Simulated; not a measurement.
The numbers below are computed, except where a source is named.
Species: Cm L. Configuration: [Kr] 4d10 4f1 (the NIST ground configuration).

Level of theory: non-relativistic Kohn-Sham, TPSS, spin-polarised, spherical densities, point nucleus; open shells are filled with parallel spins first (spin-orbit coupling, left out, can overturn this in heavy ions); meta-GGA in the generalised Kohn-Sham scheme; relativity is left out, which matters for an element this heavy (a radial shooting solver on a logarithmic mesh with Libxc functionals).

Energy parts (eV):
total: -729076.34
kinetic: 728998.63
electron-nucleus: -1612145.57
Hartree: 164136.65
exchange-correlation: -10066.06

Orbitals (lengths in bohr, moments of r in powers of bohr):
orbital  occ.  eigenvalue (eV)  <1/r>
1s down     1        -112103.0  95.46
1s up       1        -112102.9  95.46
2s up       1        -21512.91  22.67
2s down     1        -21512.82  22.67
2p up       3        -20910.30  22.72
2p down     3        -20910.24  22.72
3s up       1        -7163.124  9.068
3s down     1        -7160.620  9.070
3p up       3        -6874.754  9.024
3p down     3        -6872.480  9.027
3d up       5        -6341.789  8.952
3d down     5        -6340.127  8.954
4s up       1        -3255.609  4.474
4s down     1        -3253.460  4.471
4p up       3        -3120.590  4.419
4p down     3        -3118.327  4.416
4d up       5        -2876.657  4.316
4d down     5        -2874.079  4.313
4f up       1        -2566.724  4.154
4f down     0        -2563.364  4.152

The highest occupied level is 4f up at -2566.7 eV. The spin density at the nucleus is -2.178 e/bohr^3 (1s 0.005, 2s -0.610, 3s -4.989, 4s 3.417). Spin moment in Bohr magnetons: 1.

Cost: the run behind this took 0.14 s of wall time on one thread (processor not recorded).
